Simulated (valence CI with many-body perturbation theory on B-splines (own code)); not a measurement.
Rg LXXXI: electric-dipole lines

Computed by configuration interaction combined with many-body perturbation theory (CI+MBPT): three valence electrons over a frozen Dirac-Fock core [Ar] 3d10, radial functions for each j: 11 s, 11 p, 10 d, 8 f, 5 g, 2 h, with the one-electron correlation potential Σ1 (screened to all orders), the two-electron term Σ2, the three-electron term Σ3, Breit, model QED; selected single and double excitations, second order for the rest, scaled by the run's own slope (own B-spline code, finite nucleus).

No measured spectrum was set against this ion. As an estimate, large intervals hold to a few tenths of a per cent, small ones and those within an open d or f shell to about a per cent. The list stops below the first excitations out of the core. The start configuration was taken from a lighter ion of the sequence.

Lines 51 to 100 of 600 in falling wavelength, among levels below 236.22 Ry, chosen from the strongest by gf and those to the six lowest levels. Wavelengths and rates use the calculated energies. Electric multipoles are in the length gauge, E1 and E2 with the static RPA response of the core. Weak lines are less certain than strong ones. Lines between different terms over intervals too small for the method are left out, as are lines whose strength nearly cancels. Where a level lies close to another of its J and parity, the split of strength between their lines is uncertain. The highest levels of a list are the least certain.

Levels are named by their leading jj configuration (3d3/2^4 stands for four electrons in 3d with j = 3/2), which in mixed levels can hold well under half, so a name can repeat and another be missing. Letters in brackets count levels of one name in rising energy.

```csv
λ vac (nm),Upper,Lower,A (s⁻¹),S (a.u.)
5.861,(4p1/2 4p3/2 4f5/2) J=5/2 [b],(4s 4p3/2 4f5/2) J=5/2 [a],3.83e+10,2.28e-02
5.858,(4p1/2 4d5/2^2) J=3/2,(4s 4d5/2^2) J=5/2,9.17e+10,3.64e-02
5.856,(4p1/2^2 4f5/2) J=5/2,(4s 4p1/2 4f5/2) J=3/2,7.23e+10,4.30e-02
5.851,(4p1/2 4d3/2^2) J=3/2,(4s 4d3/2^2) J=5/2,9.51e+10,3.76e-02
5.849,(4p1/2^2 4d5/2) J=5/2,(4s 4p1/2 4d5/2) J=5/2 [b],7.28e+10,4.31e-02
5.847,(4p1/2 4p3/2 4d5/2) J=5/2 [b],(4s 4p3/2 4d5/2) J=7/2 [b],4.04e+10,2.39e-02
5.838,(4p1/2^2 4f5/2) J=5/2,(4s 4p1/2 4f5/2) J=5/2 [b],8.49e+10,5.00e-02
5.838,(4p1/2 4d5/2^2) J=5/2,(4s 4d5/2^2) J=5/2,5.88e+10,3.47e-02
5.833,(4p1/2 4p3/2 4f7/2) J=7/2 [b],(4s 4p3/2 4f7/2) J=5/2 [a],6.76e+10,5.30e-02
5.823,(4p1/2 4p3/2^2) J=1/2,(4s 4p3/2^2) J=1/2,1.16e+11,2.26e-02
5.801,(4p1/2^2 4f7/2) J=7/2,(4s 4p1/2 4f7/2) J=5/2,1.03e+11,7.90e-02
5.758,(4p1/2 4d5/2^2) J=7/2,(4s 4d5/2^2) J=9/2,9.96e+10,7.51e-02
5.747,(4p1/2 4p3/2 4f7/2) J=5/2 [b],(4s 4p3/2 4f7/2) J=3/2,9.73e+10,5.47e-02
5.726,(4p1/2 4p3/2 4d5/2) J=3/2 [a],(4s 4p3/2 4d5/2) J=5/2 [a],1.05e+11,3.89e-02
5.725,(4p1/2^2 4f7/2) J=7/2,(4s 4p1/2 4f7/2) J=7/2 [b],9.95e+10,7.37e-02
5.715,(4s 4p1/2 4p3/2) J=3/2 [b],(4s^2 4p3/2) J=3/2,7.89e+10,2.91e-02
5.714,(4p1/2 4d5/2^2) J=9/2,(4s 4d5/2^2) J=9/2,5.49e+10,5.06e-02
5.686,(4p1/2 4p3/2 4f7/2) J=5/2 [a],(4s 4p3/2 4f7/2) J=7/2 [a],8.69e+10,4.73e-02
5.668,(4p1/2 4p3/2 4d5/2) J=5/2 [a],(4s 4p3/2 4d5/2) J=5/2 [a],6.11e+10,3.29e-02
5.652,(4p1/2 4p3/2 4f7/2) J=7/2 [a],(4s 4p3/2 4f7/2) J=9/2 [a],9.50e+10,6.77e-02
5.633,(4s 4p1/2 4p3/2) J=1/2,(4s^2 4p3/2) J=3/2,8.52e+10,1.50e-02
5.630,(4p1/2 4p3/2 4f7/2) J=7/2 [b],(4s 4p3/2 4f7/2) J=7/2 [a],3.71e+10,2.61e-02
5.622,(4p1/2^2 4f5/2) J=5/2,(4s 4p1/2 4f5/2) J=7/2,1.53e+11,8.08e-02
5.613,(4p1/2^2 4f7/2) J=7/2,(4s 4p1/2 4f7/2) J=9/2,1.46e+11,1.02e-01
5.600,(4p1/2^2 4d3/2) J=3/2,(4s 4p1/2 4d3/2) J=5/2,1.64e+11,5.70e-02
5.599,(4p1/2 4p3/2 4f5/2) J=7/2 [a],(4s 4p3/2 4f5/2) J=9/2,5.61e+10,3.88e-02
5.586,(4p1/2 4p3/2 4f7/2) J=9/2 [a],(4s 4p3/2 4f7/2) J=11/2,1.16e+11,9.99e-02
5.584,(4p1/2^2 4d5/2) J=5/2,(4s 4p1/2 4d5/2) J=7/2,1.49e+11,7.68e-02
5.584,(4p1/2 4p3/2 4f7/2) J=9/2 [b],(4s 4p3/2 4f7/2) J=7/2 [a],3.11e+10,2.67e-02
5.582,(4p1/2 4p3/2 4f7/2) J=9/2 [b],(4s 4p3/2 4f7/2) J=9/2 [a],6.20e+10,5.33e-02
5.582,(4p1/2 4p3/2 4f5/2) J=7/2 [c],(4s 4d3/2 4d5/2) J=9/2,1.14e+11,7.82e-02
5.568,(4p1/2 4p3/2 4f5/2) J=7/2 [b],(4s 4p3/2 4f5/2) J=9/2,4.49e+10,3.06e-02
5.521,(4p1/2 4p3/2 4d5/2) J=7/2 [a],(4s 4p3/2 4d5/2) J=9/2,1.19e+11,7.89e-02
5.505,(4p1/2 4p3/2^2) J=3/2,(4s 4p3/2^2) J=5/2,1.28e+11,4.20e-02
5.497,(4p1/2 4p3/2 4d5/2) J=5/2 [b],(4s 4p3/2 4d5/2) J=7/2 [a],7.33e+10,3.61e-02
5.488,(4p1/2 4d3/2 4d5/2) J=5/2 [b],(4s 4p3/2 4f5/2) J=7/2 [a],6.81e+10,3.33e-02
5.478,(4p1/2 4p3/2 4f7/2) J=11/2,(4s 4p3/2 4f7/2) J=11/2,7.48e+10,7.28e-02
5.474,(4p1/2^2 4p3/2) J=3/2,(4s 4p1/2 4p3/2) J=5/2,1.71e+11,5.54e-02
5.474,(4p1/2 4p3/2 4d5/2) J=7/2 [b],(4s 4p3/2 4d5/2) J=7/2 [a],4.53e+10,2.94e-02
5.447,(4p1/2 4p3/2^2) J=5/2,(4s 4p3/2^2) J=5/2,8.24e+10,3.94e-02
5.401,(4p1/2 4d3/2 4d5/2) J=3/2 [b],(4s 4p3/2 4f5/2) J=5/2 [a],5.79e+10,1.80e-02
5.395,(4p1/2 4p3/2 4d5/2) J=9/2,(4s 4p3/2 4d5/2) J=9/2,7.71e+10,5.98e-02
5.389,(4p1/2 4p3/2 4d3/2) J=5/2 [b],(4s 4p3/2 4d3/2) J=7/2,1.29e+11,5.99e-02
5.265,(4p1/2 4p3/2 4d3/2) J=3/2 [b],(4s 4p3/2 4d3/2) J=5/2 [a],8.27e+10,2.38e-02
5.112,(4p1/2^2 4p3/2) J=3/2,(4s 4p1/2 4p3/2) J=3/2 [a],4.47e+10,1.18e-02
4.891,(4s 4p1/2 4d3/2) J=3/2 [a],(4s 4p1/2 4p3/2) J=3/2 [b],5.67e+10,1.31e-02
4.604,(4s 4p1/2 4d3/2) J=5/2,(4s 4p1/2 4p3/2) J=3/2 [b],1.70e+10,4.92e-03
4.584,(4p1/2 4p3/2 4d3/2) J=5/2 [a],(4p1/2 4p3/2^2) J=5/2,7.98e+10,2.28e-02
4.573,(4s 4d3/2 4f7/2) J=9/2 [a],(4s 4p3/2 4f7/2) J=7/2 [b],3.22e+10,1.52e-02
4.545,(4s 4p1/2 4d3/2) J=3/2 [a],(4s 4p1/2 4p3/2) J=5/2,1.97e+10,3.65e-03
```

The calculation behind this took 70 s (wall time) on one thread of Intel Xeon 6975P-C (Granite Rapids). The host was shared with other jobs, which can slow a run.
